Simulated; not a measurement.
Born–Oppenheimer molecular dynamics of CH9AlO2 (13 atoms, charge 0, multiplicity 1). It starts from a rough guess of a transition structure, not a stationary point.

These are results of UKS PBE0-D4/6-31G, not measurements.

```yaml
ensemble: NVE (velocity Verlet)
time_step: 0.5 fs
steps_asked: 150
starting_velocities_drawn_for: 100 K
seed: 368089
```

First frame:

```xyz
13
Properties=species:S:1:pos:R:3
Al 0.068 -1.327 0.568
C 1.057 0.724 0.812
H 1.054 -2.405 0.073
H -0.752 -1.626 1.839
H -0.990 0.236 -1.325
O -1.391 -0.931 -0.998
H 0.289 0.983 -0.326
O -0.406 1.367 -1.334
H 0.565 0.613 1.793
H 1.918 0.034 0.804
H 1.493 1.723 0.809
H -1.848 -1.387 -1.697
H -1.056 1.997 -1.018
```

Task: What does the run give?

Result: The run went to its last step.

```yaml
steps_done: 150
time_covered: 75 fs
mean_temperature_over_the_second_half: 733 K
spread_of_the_potential_energy_over_the_second_half: 10.0 meV per atom
mean_potential_energy_of_the_second_half_above_the_start: -69.3 meV per atom
```

The conserved energy stayed within 0.36 meV per atom of its start (net change 0.12 meV per atom), so the integration is sound. The system heated up, since it started high on the potential surface and ran downhill. A run of 0.075 ps of so small a system gives no equilibrium averages. The orbitals stay closed-shell, which can raise the energy where a bond breaks towards radicals; this wasn't checked here. Limits of this set-up: no polarisation functions.

Task: What happens to the structure?

Result: The step under study would form Al1–O6, H5–O8, C2–H7 and break Al1–C2, H5–O6, H7–O8. These pairs go: Al1–O6 2.18 → 1.61 Å, H5–O8 1.27 → 0.91 Å, C2–H7 1.40 → 1.15 Å, Al1–C2 2.29 → 3.19 Å, H5–O6 1.28 → 2.15 Å, H7–O8 1.28 → 2.54 Å. In the last frame they stand as after the step (other bonds may differ from the relaxed reactants and products). It ends as AlH3O + CH4 + H2O. Pairs count as bonded within 1.25 times the sum of covalent radii (0.12 Å more for H–H). The details hang on the random start.

Task: How do temperature and energy run in time?

Result: 
| time (fs) | T (K) | potential energy less start (eV) | conserved less start (meV/atom) |
| --- | --- | --- | --- |
| 0.0 | 100 | 0.000 | 0.00 |
| 6.0 | 368 | -0.381 | -0.03 |
| 12.0 | 698 | -0.853 | -0.14 |
| 18.0 | 710 | -0.867 | -0.02 |
| 24.0 | 357 | -0.364 | 0.17 |
| 30.0 | 633 | -0.758 | -0.02 |
| 36.0 | 958 | -1.223 | -0.24 |
| 42.0 | 717 | -0.879 | -0.13 |
| 48.0 | 643 | -0.774 | -0.15 |
| 54.0 | 817 | -1.022 | -0.19 |
| 60.0 | 767 | -0.948 | 0.03 |
| 66.0 | 682 | -0.828 | 0.05 |
| 72.0 | 752 | -0.930 | -0.20 |

Run time: 10 min on 1 thread of Arm Neoverse V2 (shared host), peak memory 0.17 GiB.
